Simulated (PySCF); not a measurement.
Isomers of CH12Si4, from PBE0-D3(BJ)/def2-SVP geometry optimisation, gas phase in PySCF 2.14.0. One conformer each, no zero-point energy, no frequencies.

Question: Which is lower in electronic energy at this level?
A. `[SiH3:1][CH2:2][SiH2:3][SiH2:4][SiH3:5]` with Si1–C2–Si3–Si4 -52°, C2–Si3–Si4–Si5 85°: A = 2116, B = 1085, C = 806.8 MHz, dipole 1.07 D
B. `C[Si]([SiH3])([SiH3])[SiH3]`: A = 1419, B = 1410, C = 1052 MHz, dipole 1.04 D

Answer: B. That is `C[Si]([SiH3])([SiH3])[SiH3]`, 4.3 kcal/mol below the other.

```
                     SMILES                              mapped SMILES       E (Eh)  relative (kcal/mol)  relative (kJ/mol)  dipole (D)
C[Si]([SiH3])([SiH3])[SiH3]  [CH3:1][Si:2]([SiH3:3])([SiH3:4])[SiH3:5]  -1202.36866                  0.0                0.0        1.04
  [SiH3]C[SiH2][SiH2][SiH3]    [SiH3:1][CH2:2][SiH2:3][SiH2:4][SiH3:5]  -1202.36177                  4.3               18.1        1.07
```

Of two timed runs behind this (PBE0-D3(BJ)/def2-SVP geometry optimisation; inputs of 17 atoms), the shorter needed 2.9 min of wall time and the longer 3.3 min, on one thread of Intel Xeon at 2.5 GHz. The hosts were shared with other jobs.
